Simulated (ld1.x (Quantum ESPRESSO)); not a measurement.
Building the RRKJ potential for Pd (LDA (PZ), scalar-relativistic).

* Element: palladium
* Generator: ld1.x (Quantum ESPRESSO) 7.5
* Type: norm-conserving RRKJ (Kleinman–Bylander form)
* Functional: LDA (PZ)
* Relativity: scalar-relativistic
* Frozen core: [Ar] 3d10 4s2
* Valence charge: 16
* Reference configuration: 4p6 4d10 5s0 5p0
* Partial waves: 5s (bound, empty): rc 1.95 bohr; 4p (bound): rc 1.20 bohr; 4d (bound): rc 2.10 bohr; 4f channel at -0.15 Ry: rc 1.80 bohr
* Local potential: all-electron potential smoothed inside 1.55 bohr (lloc = -2)
* Core correction: a·sin(br)/r model core inside 0.70 bohr

Does the generator finish with these settings?

No. ld1.x (Quantum ESPRESSO) 7.5 stopped with "compute_chi: n is too large": the Bessel-function wave could not be built (negative determinant in compute_phi), and the routine for χ then failed on it.

Run time: the run behind this lasted 0.1 s of wall time on one thread (processor not recorded).
